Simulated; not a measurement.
Effect of the nuclear size on neutral meitnerium, [Rn] 5f14 6d7 7s2. Calculated with a radial shooting solver on a logarithmic mesh with Libxc functionals: Dirac Kohn-Sham, BLYP, spin-unpolarised, spherical densities, finite nucleus; open shells fill j = l - 1/2 first; Fermi nuclear charge, rms radius 6.02 fm. The rms radius is varied about that value; shifts are against it.

| rms radius (fm) | total energy shift (eV) | density at nucleus (e/bohr^3) | 1s1/2 shift (meV) | 2s1/2 shift (meV) | 6s1/2 shift (meV) | 6p1/2 shift (meV) | 7s1/2 shift (meV) | 6d5/2 shift (meV) | 7p1/2 (empty) shift (meV) |
|---|---|---|---|---|---|---|---|---|---|
| 5.2491 | -478 | 3.011e+07 | -173000 | -35500 | -161 | -16.1 | -14.8 | 6.50 | 1.03 |
| 5.4357 | -363 | 2.922e+07 | -131000 | -27000 | -122 | -12.2 | -11.2 | 4.94 | 0.779 |
| 6.0196 | 0 | 2.675e+07 | 0.000 | 0.000 | 0.000 | 0.000 | 0.000 | 0.000 | 0.000 |
| 6.5975 | 364 | 2.471e+07 | 132000 | 27000 | 122 | 12.4 | 11.2 | -4.96 | -0.777 |
| 6.9888 | 614 | 2.351e+07 | 222000 | 45500 | 206 | 20.9 | 18.9 | -8.35 | -1.31 |

Slopes of the eigenvalues against <r^2> in GHz/fm^2, as finite differences over the two radii next to the reference (eigenvalue slopes, not the field-shift constants of lines): 1s1/2 4550000, 2s1/2 934000, 6s1/2 4230, 6p1/2 425, 7s1/2 389, 6d5/2 -171, 7p1/2 (empty) -26.9.

Cost: 5 timed runs behind this took 0.3 s of wall time each, on one thread (processor not recorded).
